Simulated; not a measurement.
The barium ion Ba38+, configuration [Ar] (the NIST ground configuration). Calculated with a radial shooting solver on a logarithmic mesh with Libxc functionals: Dirac Kohn-Sham, PBE, spin-unpolarised, spherical densities, point nucleus.

Normalised radial functions P(r) = r R(r) (large component), r in bohr:

```
   r/bohr * 2p1/2, o 3d3/2, + 3d5/2 (the largest magnitude, 3.19, reaches the edge; | marks zero, & curves that meet)
 0.002666 &*
 0.002982 &*
 0.003309 & *
 0.003701 & *
  0.00414 & *
 0.004593 &  *
 0.005138 &  *
 0.005747 &   *
 0.006377 &   *
 0.007132 &    *
 0.007914 &     *
 0.008852 &      *
 0.009901 &       *
  0.01099 &        *
  0.01229 &          *
  0.01363 &            *
  0.01525 &              *
  0.01706 +o               *
  0.01893 |&                 *
  0.02117 |&                    *
  0.02368 |&                        *
  0.02628 |+o                          *
  0.02939 | &                              *
  0.03261 | +o                                *
  0.03648 |  &                                    *
   0.0408 |   &                                       *
  0.04527 |    +o                                        *
  0.05063 |      &                                          *
  0.05664 |       +o                                           *
  0.06284 |         +o                                          *
  0.07029 |            &                                         *
  0.07799 |              +o                                      *
  0.08724 |                 +o                                 *
  0.09758 |                     &                           *
   0.1083 |                        +o                   *
   0.1211 |                           +o           *
   0.1344 |                              +o  *
   0.1503 |                            *    +o
   0.1681 |                      *            &
   0.1865 |                *                   &
   0.2086 |           *                        &
   0.2334 |       *                           &
    0.259 |    *                           &
   0.2896 |  *                         &
   0.3214 | *                      &
   0.3595 |*                  &
   0.4021 *              &
   0.4461 *          &
    0.499 *      &
   0.5582 *   &
   0.6193 * &
   0.6927 *&
   0.7686 *&
   0.8597 &
```

2p1/2: eigenvalue -7644.1 eV, 0 radial nodes, <r> = 0.0910 bohr, 90 % of the charge inside 0.149 bohr. 3d3/2 (empty): eigenvalue -2597.8 eV, 0 radial nodes, <r> = 0.229 bohr, 90 % of the charge inside 0.351 bohr. 3d5/2 (empty): eigenvalue -2575.7 eV, 0 radial nodes, <r> = 0.232 bohr, 90 % of the charge inside 0.354 bohr.

The calculation behind this took 0.06 s of wall time on one thread (processor not recorded).
